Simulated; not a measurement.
Reactions of CH4BFSe, SMILES `CB(F)[SeH]`.

Calculated with an electronic-structure code (gas phase, PBE0-D4/def2-TZVP geometries, no zero-point term in ΔE). CCSD(T)/CBS adds triple-zeta CCSD(T) − MP2 to the extrapolated MP2 energy (def2 sets, frozen cores). This one scheme is used for every species. Functionals use def2-TZVPP. Triplets are unrestricted, without spin–orbit coupling. def2 core potentials past Kr. For Bi, Ge, Se outer-core shells are correlated without core-valence functions, which leaves a few kJ/mol of doubt a bond. Scalar relativity is left out up to krypton. One conformer a species, not always the lowest.

| reaction | CCSD(T)/CBS(def2) (kcal/mol) |
| --- | --- |
| `CB(F)[SeH]` + GeH₄ → `C[B]([GeH3])[SeH]` + H–F | ? |
| `CB(F)[SeH]` + `NB(O)[SiH2]F` → `NB(O)[SeH]` + `CB(F)[SiH2]F` | 8.7 |
| `CB(F)[SeH]` + `F[SiH2]OC[SiH3]` → `F[SiH2]OC[SeH]` + `CB(F)[SiH3]` | ? |
| `CB(F)[SeH]` + `C=C(O)[SiH3]` → `CB(O)[SeH]` + `C=C(F)[SiH3]` | ? |
| `CB(F)[SeH]` + NH₃ → `NB(F)[SeH]` + CH₄ | -24.6 |
| `CB(F)[SeH]` + `[CH3][Bi]([Cl])[Cl]` → `CB(Cl)[SeH]` + `[CH3][Bi]([F])[Cl]` | 20.2 |
| `CB(F)[SeH]` + `CC` → `CCB(C)F` + H₂Se | 15.9 |
| `CB(F)[SeH]` → `[CH2]` (triplet) + `FB[SeH]` | 116.7 |
| `CB(F)[SeH]` + `C[O][GeH2][OH]` → `C[O][GeH2][SeH]` + `CB(O)F` | -26.3 |
| `CB(F)[SeH]` + `C[SeH]` → `C[Se]B(C)F` + H₂Se | -0.5 |

Question: Fill in the missing values. (Best estimate.)

Answer: Computed: `CB(F)[SeH]` + GeH₄ → `C[B]([GeH3])[SeH]` + H–F: +29.7 kcal/mol; `CB(F)[SeH]` + `F[SiH2]OC[SiH3]` → `F[SiH2]OC[SeH]` + `CB(F)[SiH3]`: +28.2 kcal/mol; `CB(F)[SeH]` + `C=C(O)[SiH3]` → `CB(O)[SeH]` + `C=C(F)[SiH3]`: +4.2 kcal/mol.

Largest T1 diagnostic: 0.014, for `[CH3][Bi]([F])[Cl]`.

Wall times of runs on species here (2 to 13 atoms): PBE0-D4/def2-TZVPP single point (29 runs), 0.15 to 7 s each; PBE0-D4/def2-TZVP vibrational analysis (24 runs), 1.2 s to 5.4 min each. They ran on 2 to 4 threads of various AMD EPYC, Arm Neoverse and Intel Xeon processors (where recorded). Some hosts were shared, and the program was a development build.
